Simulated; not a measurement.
**Ligand exchange: BBrF2 + GeH3(CH3) → BHF2 + GeH2(CH3)Br**

Species: BBrF2 `FB(F)Br`, singlet; GeH3(CH3) (methyl germane), singlet; BHF2 `FBF`, singlet; GeH2(CH3)Br, singlet. The partners trade Br for H: B–Br and Ge–H bonds give way to B–H and Ge–Br.

Shapes, held fixed at every level: PBE0-D4/def2-TZVP. Programs: an electronic-structure code. The zero-point and thermal change to 298 K, harmonic and unscaled (PBE0-D4/def2-TZVP), is +4.6 kJ/mol.

```
                level                    kind  ΔH(298 K) (kJ/mol)  less CCSD(T)/def2-TZVPP core time (sum over the molecules)
     SPW92/def2-TZVPP                     LDA                -7.9                    +14.8                              9.5 s
 r2SCAN-D4/def2-TZVPP                meta-GGA               -18.9                     +3.8                               38 s
r2SCAN0-D4/def2-TZVPP           global hybrid               -22.5                     +0.2                               41 s
   wB97M-V/def2-TZVPP  range-separated hybrid               -23.7                     -1.0                               81 s
   wB97X-V/def2-TZVPP  range-separated hybrid               -24.6                     -1.9                               60 s
       MP2/def2-TZVPP     perturbation theory               -25.6                     -2.9                                  –
     CCSD(T)/def2-SVP   coupled cluster or CI               -11.9                    +10.8                               30 s
   CCSD(T)/def2-TZVPP   coupled cluster or CI               -22.7                      0.0                            7.2 min
```

The highest level, CCSD(T)/def2-TZVPP, gives ΔH(298 K) = -22.7 kJ/mol; the levels span -25.6 to -7.9. The column of differences is taken from that level and isn't an error. No measured value is set beside it here. Relativity is left out for Br, Ge. Outer-core shells of Br, Ge are correlated, in sets that cover them unevenly. Core time is wall time times threads, on shared x86 and Arm servers, and rough.

Time and hardware: 32 timed runs behind this (inputs of 4 to 8 atoms) took 0.35 to 85 s of wall time each (median 4.2 s), on 2 to 4 threads of Arm Neoverse N1 or Arm Neoverse V2 (where recorded). Of these: CCSD(T)/def2-SVP single point (4 runs), 0.4 to 4.4 s each; r2SCAN0-D4/def2-TZVPP single point (4 runs), 1.4 to 4.3 s each; wB97M-V/def2-TZVPP single point (4 runs), 2.9 to 8.5 s each; PBE0-D4/def2-TZVP vibrational analysis (4 runs), 14 to 85 s each. The times give a sense of scale, and aren't a controlled comparison. Some hosts were shared, and the program was a development build.
